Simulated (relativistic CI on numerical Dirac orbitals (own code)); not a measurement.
# At¹⁶⁺: q coefficients and field-shift factors

Method of calculation: Dirac-Coulomb-Breit CI, KLI orbitals optimised for each configuration, derivatives by finite differences, unscaled Slater integrals, QED left out (own radial code, finite nucleus).

CI space (outside the closed core [Kr] 4d10 4f14): 5s²5p⁶5d, 5s²5p⁶5f, 5s²5p⁵5d², 5s²5p⁶6s, 5s5p⁶5d², 5s²5p⁶6p, 5s²5p⁵5d5f. Double excitations out of closed p, d and f shells are left out; levels of such configurations are missing from the list, as are those of other unlisted configurations, and high levels can miss mixing partners.

With x = (α/α₀)² − 1 an excitation energy changes as ω = ω₀ + qx; K = 2q/ω₀ is the relative enhancement. Terms are leading LS components, so labels can repeat. The field-shift factor is F = δν/δ⟨r²⟩ for the transition from the lowest level.

Lowest level 5s²5p⁶5d ²D3/2.

```csv
Level,ω₀ (cm⁻¹),q (cm⁻¹),K,F (GHz/fm²)
5s²5p⁶5d ²D5/2,45677,45160,1.98,3.71
5s²5p⁵5d² ⁴D°1/2,599643,29320,0.0978,19.3
5s²5p⁵5d² ⁴D°3/2,601824,25170,0.0836,19.4
5s²5p⁵5d² ⁴F°5/2,615403,26890,0.0874,19.9
5s²5p⁶6s ²S1/2,623066,-177600,-0.57,516
5s²5p⁵5d² ⁴G°7/2,625369,24340,0.0778,19.6
5s²5p⁵5d² ⁴D°5/2,639669,64010,0.2,22.7
5s²5p⁵5d² ⁴P°3/2,648820,33420,0.103,19.7
5s²5p⁵5d² ⁴D°7/2,651649,69920,0.215,23
5s²5p⁵5d² ⁴G°9/2,653382,66750,0.204,23.2
5s²5p⁵5d² ²D°3/2,660807,67560,0.204,22.5
5s²5p⁵5d² ⁴P°5/2,662155,69050,0.209,23.2
5s²5p⁵5d² ⁴G°11/2,667137,73590,0.221,24.2
5s²5p⁵5d² ²G°7/2,673182,66170,0.197,23.3
5s²5p⁵5d² ⁴P°1/2,679548,69650,0.205,22.4
5s²5p⁵5d² ²F°7/2,688695,69380,0.201,23.9
5s²5p⁵5d² ²D°5/2,690870,70510,0.204,23.9
5s²5p⁵5d² ²D°3/2,696186,68550,0.197,23.2
5s²5p⁵5d² ²G°9/2,697144,77560,0.223,24.4
5s²5p⁵5d² ²H°11/2,705064,102500,0.291,26.7
5s²5p⁵5d² ²D°5/2,709728,104600,0.295,26
5s²5p⁵5d² ²F°7/2,713431,101600,0.285,26.8
5s²5p⁵5d² ²F°5/2,714805,66130,0.185,25.1
```

At this charge energies of transitions that change n are usually good to better than 1 %, and those within a shell (Δn = 0) to a few per cent.
